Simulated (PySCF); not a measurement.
BiF₂, charge +1, singlet, at a GFN2-xTB geometry (such geometries of metal compounds can be far from the true shape) (core potentials on Bi).

The PySCF input:
```python
from pyscf import gto, scf, dft

mol = gto.M(
    atom='''
Bi    0.214011    0.095505    0.087378
F    -1.103766    0.603394   -1.257362
F    -0.869888   -1.484165    0.451543
''',
    basis='def2-svpd',
    ecp={'Bi': 'def2-svpd'},
    charge=1,
    spin=0,
    verbose=4,
)

mf = dft.RKS(mol)
mf.xc = 'pbe0'
mf.grids.atom_grid = (99, 590)
mf.grids.prune = None
mf.kernel()
```

Question: Give the Mulliken (on the basis functions themselves) charges in atom order at the level PBE0/def2-SVPD (PySCF).

Answer: Bi1 2.14, F2 -0.57, F3 -0.57

Question: Give the total energy at the level PBE0/def2-SVPD.

Answer: -413.7005 Eh

Question: Estimate the nuclear repulsion energy that PBE0/def2-SVPD returns for this input.

Answer: 128.1725 Eh

Question: Predict the number of basis functions from PBE0/def2-SVPD.

Answer: 78

Question: What HOMO-LUMO gap does PBE0/def2-SVPD give?

Answer: 6.43 eV
